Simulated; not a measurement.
`[ZnH][Br]` + `N=CO` → `O/C=[N]/[ZnH]` + HBr  (ligand exchange at a Zn–Br bond)

Gas-phase electronic energies from the program, PBE0-D4/def2-TZVP geometries. CCSD(T)/CBS is the MP2 limit (def2-TZVPP, def2-QZVPP) plus CCSD(T) − MP2 in def2-TZVPP, frozen cores. This one scheme is used for every species. DFT in def2-TZVPP. HSE06 is defined as in plane-wave codes. For Br outer-core shells are correlated without core-valence functions, which leaves a few kJ/mol of doubt a bond. Scalar relativity is left out up to krypton. Each species was taken in one conformer, which may not be the lowest.

Q: Is it downhill or uphill in electronic energy at CCSD(T)/CBS, and by how much? (Estimate.)

A: The calculation gave: Uphill: ΔE = +1.39 eV.

Q: What do these levels give: PBE-D4, PBE0-D4, ωB97M-V, HSE06, HF/def2-SVP, MP2/CBS(def2)? (Best estimate.)

A: the program gave: PBE-D4 1.27, PBE0-D4 1.39, ωB97M-V 1.38, HSE06 1.41, HF/def2-SVP 1.63, MP2/CBS(def2) 1.33 eV.

Largest T1 diagnostic among the species: 0.017.

In def2-TZVPP, CCSD(T) changes the Hartree–Fock value by −0.38 eV (the triples alone add −0.05 eV) and MP2 by −0.43 eV. Leaving LDA and LC-ωPBE aside and taking each functional with its dispersion term where it has one, the values, not all of them listed here, spread over 0.25 eV, from BLYP-D4 to BHLYP-D4. LDA lies −0.08 eV from PBE without D4. From BLYP to BHLYP (50 % exact exchange), in def2-TZVPP and without D4, ΔE moves by +0.23 eV.

Wall-clock times of runs on species here (2 to 7 atoms): CCSD(T)/def2-SVP single point (2 runs), 0.45 to 0.55 s each; PBE0-D4/def2-TZVPP single point (4 runs), 0.5 to 2.1 s each; CCSD(T)/def2-TZVPP single point (2 runs), 0.89 to 8 s each; CCSD(T)/def2-QZVPP single point (2 runs), 6.5 s to 9.2 min each. They ran on 2 threads of various AMD EPYC, Arm Neoverse and Intel Xeon processors (where recorded). Some hosts were shared with other jobs. The program was a development build.
